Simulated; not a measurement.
A structure relaxed at PBE-D4/def2-SVP, charge 0, singlet:

```
atom   x (Å)   y (Å)   z (Å)
  C1   3.219   4.463  -4.449
  C2   3.543   3.849  -3.087
  C3   2.432   2.946  -2.542
  C4   2.751   2.338  -1.172
  C5   1.692   1.367  -0.634
  C6   0.328   2.007  -0.344
  C7  -0.678   1.079   0.348
  C8  -1.106  -0.135  -0.488
  C9  -2.232  -0.972   0.134
 C10  -1.872  -1.652   1.460
 C11  -2.989  -2.549   2.002
 C12  -2.709  -3.163   3.382
 C13  -1.460  -4.056   3.473
 C14  -1.475  -5.262   2.532
 H15   2.301   5.086  -4.403
 H16   4.041   5.109  -4.818
 H17   3.043   3.677  -5.214
 H18   4.488   3.263  -3.155
 H19   3.748   4.658  -2.351
 H20   1.487   3.531  -2.487
 H21   2.233   2.126  -3.270
 H22   2.904   3.160  -0.435
 H23   3.727   1.809  -1.236
 H24   2.072   0.902   0.304
 H25   1.570   0.530  -1.357
 H26  -0.121   2.384  -1.290
 H27   0.486   2.907   0.293
 H28  -1.587   1.664   0.614
 H29  -0.247   0.737   1.315
 H30  -1.433   0.222  -1.490
 H31  -0.229  -0.793  -0.675
 H32  -2.545  -1.753  -0.593
 H33  -3.128  -0.328   0.286
 H34  -1.621  -0.885   2.226
 H35  -0.942  -2.247   1.317
 H36  -3.201  -3.355   1.264
 H37  -3.928  -1.956   2.063
 H38  -3.597  -3.756   3.695
 H39  -2.615  -2.342   4.128
 H40  -0.549  -3.447   3.281
 H41  -1.360  -4.410   4.522
 H42  -2.378  -5.888   2.692
 H43  -0.589  -5.910   2.690
 H44  -1.471  -4.958   1.465
```

(1) Give its formula, name or SMILES.

(2) Summarise the bond lengths by kind (pairs closer than 1.2 times the sum of covalent radii, bridged metal pairs left out).

Results:

(1) `CCCCCCCCCCCCCC`.

(2) 13 × C–C 1.53 to 1.54 Å; 30 × C–H 1.11 Å.

Time and hardware: the PBE-D4/def2-SVP relaxation behind this (44 atoms in its input) took 15 s of wall time on one NVIDIA H100 GPU, with 2 threads of AMD EPYC 7R13. Launch command: `dft run in.yaml --threads 2 --pin off --events-out ev --progress --plain --max-ram 32768MiB --backend cuda --devices 0, --max-vram 18GiB`. The host and GPU were shared with other jobs. The program was a development build.
